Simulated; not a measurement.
Values are calculated unless marked as measured or tabulated.
Kinetic energies: the exact non-interacting value of the Kohn-Sham orbitals and orbital-free approximations, as 100 (|E| - |E exact|)/|E exact|, negative where the magnitude is too small. Species: Ag+ [Kr] 4d10; Tl2+ [Xe] 4f14 5d10 6s1; Np78+ [Ne] 3s2 3p3. Code: a radial shooting solver on a logarithmic mesh with Libxc functionals. Model: non-relativistic Kohn-Sham, PBE, spin-polarised, spherical densities, point nucleus. Every spin shell is full or empty, so the densities are truly spherical. Functionals are evaluated on that one density, not self-consistently.

| functional | Ag+ | Tl2+ | Np78+ |
|---|---|---|---|
| exact (hartree) | 5197.12 | 18960.3 | 18438.0 |
| Thomas-Fermi | -5.39 | -4.60 | -6.61 |
| von Weizsacker | -57.59 | -64.74 | -50.61 |
| APBEK | +0.13 | +0.05 | -0.33 |
| revAPBEK | +0.32 | +0.18 | -0.08 |
| Perdew 92 | -0.66 | -0.67 | -1.11 |
| Thakkar | -0.54 | -0.78 | -0.86 |
| Pearson | -0.93 | -0.83 | -1.68 |
| LKT | +19.65 | +15.84 | +23.33 |
| PG1 | +15.46 | +12.35 | +18.55 |
| DePristo-Kress | -0.08 | -0.20 | -0.50 |
| Ernzerhof | -0.39 | -0.47 | -0.64 |

Cost: 3 timed runs behind this took 0.17 to 0.43 s of wall time each, on one thread (processor not recorded).
